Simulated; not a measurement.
Results of a calculation; reference values are marked as such.
Species: Cm. Configuration: [Rn] 5f7 6d1 7s2.

Level of theory: scalar-relativistic Kohn-Sham, LDA (Slater exchange, Perdew-Wang correlation), spin-polarised, spherical densities, finite nucleus; open shells are filled with parallel spins first (spin-orbit coupling, left out, can overturn this in heavy ions); Fermi nuclear charge, rms radius 5.8153 fm (a radial shooting solver on a logarithmic mesh with Libxc functionals).

Energy parts (hartree):
| part | energy |
|---|---|
| total | -31184.3269 |
| kinetic | 37302.1036 |
| electron-nucleus | -79523.6236 |
| Hartree | 11532.1280 |
| exchange-correlation | -494.9349 |

Orbitals (lengths in bohr, moments of r in powers of bohr; <r^-3> diverges for s and p1/2):
orbital  occ.  eigenvalue (hartree)       <r^4>      <r>  <r^-3>
1s down     1             -4726.266   1.561e-07  0.01281       -
1s up       1             -4726.266   1.561e-07  0.01281       -
2s up       1             -898.6184  0.00002091  0.05374       -
2s down     1             -898.6162  0.00002091  0.05374       -
2p up       3             -735.7566  0.00001986  0.05066   57000
2p down     3             -735.7546  0.00001986  0.05066   57000
3s up       1             -230.0983   0.0007358   0.1388       -
3s down     1             -230.0686   0.0007357   0.1388       -
3p up       3             -185.3324   0.0009055   0.1439   14060
3p down     3             -185.3015   0.0009054   0.1439   14060
3d up       5             -148.8367   0.0007028   0.1312    1501
3d down     5             -148.8115   0.0007027   0.1312    1502
4s up       1             -60.13926     0.01455   0.2991       -
4s down     1             -60.11699     0.01455   0.2991       -
4p up       3             -45.53132     0.02063   0.3240    3783
4p down     3             -45.51061     0.02061   0.3240    3782
4d up       5             -31.66667     0.02557   0.3353   371.4
4d down     5             -31.64386     0.02552   0.3352   371.4
4f up       7             -17.28771     0.02746   0.3276   84.54
4f down     7             -17.25606     0.02734   0.3275   84.56
5s up       1             -13.75055      0.2476   0.6137       -
5s down     1             -13.65243      0.2454   0.6123       -
5p up       3              -9.12728      0.4135   0.6930   943.1
5p down     3              -9.00511      0.4093   0.6911   951.5
5d up       5              -4.49224      0.8156   0.8055   76.74
5d down     5              -4.34950      0.8103   0.8033   77.54
6s up       1              -2.10821       5.785    1.340       -
6s down     1              -1.97124       6.040    1.352       -
6p up       3              -0.99588       15.02    1.672   151.9
6p down     3              -0.88958       16.54    1.705   143.4
5f up       7              -0.30202       7.460    1.219   8.605
7s up       1              -0.18195       388.0    3.731       -
5f down     0              -0.16108       10.94    1.270   8.302
7s down     1              -0.15497       489.3    3.934       -
6d up       1              -0.09576       253.2    3.035   4.478
6d down     0              -0.05290       527.2    3.511   3.245
7p up       0              -0.04700        2318    5.677   9.109
7p down     0              -0.03705        3183    6.108   7.365

The highest occupied level is 6d up at -2.606 eV. The configuration is held as typed, so some empty levels lie below it. Summed over all electrons, <r^2> = 96.41 bohr^2, which gives a Langevin (diamagnetic) susceptibility term of -76.4 x 10^-6 cm^3/mol. The density falls to 0.001 e/bohr^3 at r = 5.19 bohr. The electron density at the nucleus is 9.607e+06 e/bohr^3 (large components only).

Timing: the run behind this took 0.29 s (wall time) on one thread (processor not recorded).
